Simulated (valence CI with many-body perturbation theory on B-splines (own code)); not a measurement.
# Missing levels of Pa⁸⁴⁺

Method: configuration interaction combined with many-body perturbation theory (CI+MBPT): five valence electrons over a frozen Dirac-Fock core [He], a basis of 11 s, 11 p, 10 d, 8 f, 5 g, 2 h functions for each j, with the one-electron correlation potential Σ1 (screened to all orders), the two-electron term Σ2, the three-electron term Σ3, Breit, model QED; selected single and double excitations, second order for the rest, scaled by the run's own slope (own B-spline code, finite nucleus).

The last digits are not significant, and no measured levels were compared; by estimate large intervals hold to a few tenths of a per cent, small ones and those within an open d or f shell to about a per cent. Among the levels kept, up to 7300 cm⁻¹ of a level comes from second order outside the variational space, and about a tenth of that is noise between levels of different J, which matters for small intervals.

| Level | E (eV) |
| --- | --- |
| (2s^2 2p1/2^2 2p3/2) J=3/2 | 0 |
| (2s^2 2p1/2 2p3/2^2) J=3/2 | 3736 |
| (2s^2 2p1/2 2p3/2^2) J=5/2 | 3757 |
| (2s^2 2p1/2 2p3/2^2) J=1/2 | 3833 |
| (2s 2p1/2^2 2p3/2^2) J=5/2 | 4226 |
| (2s 2p1/2^2 2p3/2^2) J=1/2 | 4370 |
| (2s 2p1/2^2 2p3/2^2) J=3/2 | ? |
| (2s^2 2p3/2^3) J=3/2 | 7583 |
| (2s 2p1/2 2p3/2^3) J=3/2 [a] | 8003 |
| (2s 2p1/2 2p3/2^3) J=5/2 | ? |
| (2s 2p1/2 2p3/2^3) J=1/2 | 8144 |
| (2s 2p1/2 2p3/2^3) J=3/2 [b] | ? |
| (2p1/2^2 2p3/2^3) J=3/2 | 8689 |
| (2s 2p3/2^4) J=1/2 | ? |
| (2p1/2 2p3/2^4) J=1/2 | 12468 |
| (2s^2 2p1/2^2 3s) J=1/2 | ? |
| (2s^2 2p1/2^2 3p1/2) J=1/2 | 13368 |
| (2s^2 2p1/2^2 3p3/2) J=3/2 | 14487 |
| (2s^2 2p1/2^2 3d3/2) J=3/2 | 14601 |
| (2s^2 2p1/2^2 3d5/2) J=5/2 | ? |

Levels are named by their leading jj configuration (3d3/2^4 stands for four electrons in 3d with j = 3/2), which in mixed levels can hold well under half, so a name can repeat and another be missing. Letters in brackets count levels of one name in rising energy.

**Question.** The levels stand in rising order. What does the calculation give for the missing energies?

**Answer.** (2s 2p1/2^2 2p3/2^2) J=3/2 4371; (2s 2p1/2 2p3/2^3) J=5/2 8046; (2s 2p1/2 2p3/2^3) J=3/2 [b] 8148; (2s 2p3/2^4) J=1/2 11912; (2s^2 2p1/2^2 3s) J=1/2 13219; (2s^2 2p1/2^2 3d5/2) J=5/2 14875.

Run time: the run behind this took 2.3 min (wall time) on one thread of Arm Neoverse V1. The host was shared, so the time is rough.
